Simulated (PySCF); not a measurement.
C₂H₇BFN (SMILES CN(C)BF), singlet, geometry from GFN2-xTB; PBE/6-31G, TDA (PySCF).

Starting point, a job that works:

PySCF was given this input:
```python
from pyscf import gto, scf, dft, tdscf

mol = gto.M(
    atom='''
B     0.35289219   -0.92109293    0.53448699
H     0.28675516   -1.33363356    1.62801690
F     0.99046068   -1.66452632   -0.37802504
N    -0.19216122    0.28829975    0.14400111
C    -0.11210802    0.80124372   -1.20736395
C    -0.90147280    1.17619112    1.03516186
H    -1.11524947    0.94686308   -1.61902885
H     0.40915287    1.76307505   -1.21891173
H     0.42922823    0.09647472   -1.83211443
H    -0.40242326    2.14899775    1.08178065
H    -1.92525051    1.33362914    0.68207695
H    -0.93420668    0.74808810    2.03317569
''',
    basis='6-31g',
    verbose=4,
)

mf = dft.RKS(mol)
mf.xc = 'pbe'
mf.kernel()
td = mf.TDA()
td.nstates = 5
td.kernel()
td.analyze()
```

It converges to -259.57197 Eh.

Edit:
```diff
 td.nstates = 5
+td.max_cycle = 1
 td.kernel()
```

Task: What does the program do after this edit?

Result: td.max_cycle is too small. The run doesn't converge: `TD-SCF states [0, 1, 2, 3, 4] not converged.`.

Edit:
```diff
 td.nstates = 5
+td.analyze()
 td.kernel()
-td.analyze()
```

Task: Predict the outcome of the edited job.

Result: td.analyze() was called ahead of td.kernel(). The run stops with an error: `TypeError: unsupported operand type(s) for *: 'NoneType' and 'float'`.

Edit:
```diff
 td = mf.TDA()
-td.nstates = 5
+td.nstate = 5
 td.kernel()
```

Task: Predict the outcome of the edited job.

Result: td.nstate is no attribute, so the default of three states ran. The run ends without an error and gives excitation energies of 7.67, 7.78, 8.34 eV, where the correct input gives 7.67, 7.78, 8.34, 8.75, 8.98 eV.
